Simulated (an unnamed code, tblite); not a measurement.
Cost and result up the ladder for Cd7S7, a nanocrystal cut from zinc blende CdS (bare) (14 atoms). The state is a singlet with charge 0. Geometry: PBE-D4/def2-SVP.

```tsv
atom	x (Å)	y (Å)	z (Å)
Cd1	3.2897	1.0937	1.0835
Cd2	-3.1016	1.2199	1.3903
Cd3	0.0709	2.5798	0.8991
Cd4	-1.0356	-1.2211	1.5715
Cd5	-0.1292	-1.4295	-2.3259
Cd6	3.1560	-1.5038	-0.9805
Cd7	-3.2354	-1.4106	-0.7487
S8	2.3351	3.2539	1.2727
S9	4.4746	-0.9547	0.9141
S10	-2.2722	3.3416	1.0184
S11	-3.5583	-1.1999	1.7038
S12	2.0623	-2.1162	-2.9912
S13	-2.5167	-1.5265	-2.9392
S14	0.4603	-0.1268	0.1323
```

The unnamed code on 2 threads of AMD EPYC 7R13 on a shared host and a share (18 GiB) of an NVIDIA H100 80GB HBM3; xTB runs through tblite on one thread. Times are rough, summed over both states, and most runs start from the orbitals of an earlier one. PBE0-D4/def2-TZVP serves as the yardstick here, not as an exact answer. The other state is a doublet.

In the def2 sets Cd takes a core potential; there is no spin–orbit coupling. The xTB rows come from tblite. HSE06 is defined as in plane-wave codes, on full-range PBE exchange. Single mean-field runs in def2-TZVP are fitted with def2-universal-jkfit. HOMO above LUMO, or a gap near zero within one spin, warns that the state may not be the lowest or that an electron is smeared out.

Raw xTB energies of ions are shifted by several eV.

| level | functions | wall time |
| --- | --- | --- |
| GFN1-xTB | 91 | – |
| GFN2-xTB | 91 | – |
| PBE-D4/def2-TZVP (with forces) | 539 | 22 s |
| HSE06-D4/def2-TZVP (with forces) | 539 | 26 s |
| PBE0-D4/def2-TZVP | 539 | 35 s |

**Question.** Estimate what each level gives for the vertical IE (eV).

**Answer.** 
```tsv
level	vertical IE (eV)	difference from PBE0-D4/def2-TZVP (eV)	remarks
GFN1-xTB	10.90	3.32	–
GFN2-xTB	12.23	4.65	–
PBE-D4/def2-TZVP (with forces)	7.14	-0.44	gap within one spin near zero (+1 doublet)
HSE06-D4/def2-TZVP (with forces)	7.51	-0.06	–
PBE0-D4/def2-TZVP	7.58	0.00	–
```
